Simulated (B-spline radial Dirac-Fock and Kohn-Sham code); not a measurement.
**X-ray form factors of fermium in several charge states**

Level of theory: configuration-average Dirac-Fock orbitals; a radial B-spline solver.

Configurations: Fm⁶²⁺ [Kr] 4d2; Fm⁶³⁺ [Kr] 4d1; Fm⁶⁴⁺ [Ar] 3d10 4s2 4p6; Fm⁶⁵⁺ [Ar] 3d10 4s2 4p5; Fm⁶⁶⁺ [Ar] 3d10 4s2 4p4. The first column is f₀ of Fm⁶²⁺, the others are differences from it.

| s (Å⁻¹) | Fm⁶²⁺ | Δ Fm⁶³⁺ | Δ Fm⁶⁴⁺ | Δ Fm⁶⁵⁺ | Δ Fm⁶⁶⁺ |
| --- | --- | --- | --- | --- | --- |
| 0 | 38.000 | -1.000 | -2.000 | -3.000 | -4.000 |
| 0.1 | 37.914 | -0.993 | -1.987 | -2.980 | -3.974 |
| 0.2 | 37.656 | -0.974 | -1.948 | -2.922 | -3.897 |
| 0.3 | 37.235 | -0.942 | -1.884 | -2.828 | -3.772 |
| 0.4 | 36.658 | -0.898 | -1.798 | -2.700 | -3.603 |
| 0.5 | 35.939 | -0.845 | -1.692 | -2.542 | -3.395 |
| 0.7 | 34.143 | -0.716 | -1.436 | -2.160 | -2.887 |
| 0.9 | 31.995 | -0.569 | -1.144 | -1.725 | -2.310 |
| 1.1 | 29.655 | -0.421 | -0.850 | -1.283 | -1.722 |
| 1.4 | 26.105 | -0.226 | -0.459 | -0.694 | -0.935 |

Values without a named source are computed, but for edge energies of neutral atoms, which are taken from tables.
